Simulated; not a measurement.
Gas-phase electronic energies from the program, PBE0-D4/def2-TZVP geometries. CCSD(T)/CBS adds triple-zeta CCSD(T) − MP2 to the extrapolated MP2 energy (def2 sets, frozen cores). This one scheme is used for every species. DFT in def2-TZVPP. Elements past krypton have def2 core potentials. For Mo outer-core shells are correlated without core-valence functions, which leaves a few kJ/mol of doubt a bond. One conformer a species, not always the lowest.

Consider the formal hydrolysis of a Mo–N bond: `C[N]=[Mo]([NH2])(=[O])[N](C)C` + H₂O → `C[N]=[Mo](=[O])([OH])[N](C)C` + NH₃.

```
 level  ΔE (kJ/mol)
   PBE        -34.3
r2SCAN        -36.2
```

Problem. What does CCSD(T)/CBS give? (An estimate is asked.)

Solution. The calculation gave: -26.7 kJ/mol. The listed levels differ from it by -7.6, -9.5 kJ/mol.

Largest T1 diagnostic among the species: 0.021, so the coupled-cluster value is less sure than usual.

From r2SCAN to r2SCAN0 (25 % exact exchange), in def2-TZVPP and without D4, ΔE moves by +3.8 kJ/mol. Leaving LDA and LC-ωPBE aside and taking each functional with its dispersion term where it has one, the values, not all of them listed here, spread over 10.1 kJ/mol, from B97M-V to HSE06-D4. LDA lies +5.3 kJ/mol from PBE without D4.

CCSD(T)/CBS has its own doubt, a few kJ/mol and more with outer-core shells, so smaller differences from it don't rank the levels.

Wall times of runs on species here (3 to 19 atoms): PBE0-D4/def2-TZVPP single point (4 runs), 0.2 to 5.5 s each on 2 to 4 threads, plus one NVIDIA H100 GPU for 2 of the runs; CCSD(T)/def2-TZVPP single point (4 runs), 0.3 to 50 s each on 2 to 4 threads, plus one NVIDIA H100 GPU for 2 of the runs. The processor was AMD EPYC 7R13 (where recorded). Some hosts and some GPUs were shared, and the program was a development build.
